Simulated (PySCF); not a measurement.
AlH12O6, charge +3, multiplicity 1. Atoms are numbered in the order given.

```xyz
19

Al     0.0000     0.0000     0.0000
O      0.0000     0.0000    -1.9301
H      0.0000     0.7881    -2.5163
H      0.0000    -0.7881    -2.5163
O      0.0000     0.0000     1.9301
H      0.0000     0.7881     2.5163
H      0.0000    -0.7881     2.5163
O     -1.9301     0.0000     0.0000
H     -2.5163     0.0000    -0.7881
H     -2.5163     0.0000     0.7881
O      0.0000    -1.9301     0.0000
H      0.7881    -2.5163     0.0000
H     -0.7881    -2.5163     0.0000
O      0.0000     1.9301     0.0000
H     -0.7881     2.5163     0.0000
H      0.7881     2.5163     0.0000
O      1.9301     0.0000     0.0000
H      2.5163     0.0000    -0.7881
H      2.5163     0.0000     0.7881
```
Charge +3, spin multiplicity 1.

Coordinates come from a TPSSh-D3(BJ)/def2-SVP optimisation. The isomer is the one that the SMILES or the coordinates give; other isomers of the formula were not compared. Other conformers were not sampled.

Level of theory: B3LYP/def2-TZVP (PySCF).

ESP charges are fitted to the potential on shells at 1.4 to 2.0 van der Waals radii. Atomic charges (e):

```tsv
atom	ESP fit	meta-Löwdin	IAO	Mulliken
Al1	2.23	1.26	___	0.69
O2	-1.05	-0.56	___	-0.48
H3	0.59	0.43	___	0.43
H4	0.59	0.43	___	0.43
O5	-1.05	-0.56	___	-0.48
H6	0.59	0.43	___	0.43
H7	0.59	0.43	___	0.43
O8	-1.05	-0.56	___	-0.48
H9	0.59	0.43	___	0.43
H10	0.59	0.43	___	0.43
O11	-1.05	-0.56	___	-0.48
H12	0.59	0.43	___	0.43
H13	0.59	0.43	___	0.43
O14	-1.05	-0.56	___	-0.48
H15	0.59	0.43	___	0.43
H16	0.59	0.43	___	0.43
O17	-1.05	-0.56	___	-0.48
H18	0.59	0.43	___	0.43
H19	0.59	0.43	___	0.43
```

Question: What belongs in the gaps? (The exact figures need the calculation; the answer reports its results.)

Answer: 
- Al1, IAO: 1.33
- O2, IAO: -0.61
- H3, IAO: 0.44
- H4, IAO: 0.44
- O5, IAO: -0.61
- H6, IAO: 0.44
- H7, IAO: 0.44
- O8, IAO: -0.61
- H9, IAO: 0.44
- H10, IAO: 0.44
- O11, IAO: -0.61
- H12, IAO: 0.44
- H13, IAO: 0.44
- O14, IAO: -0.61
- H15, IAO: 0.44
- H16, IAO: 0.44
- O17, IAO: -0.61
- H18, IAO: 0.44
- H19, IAO: 0.44
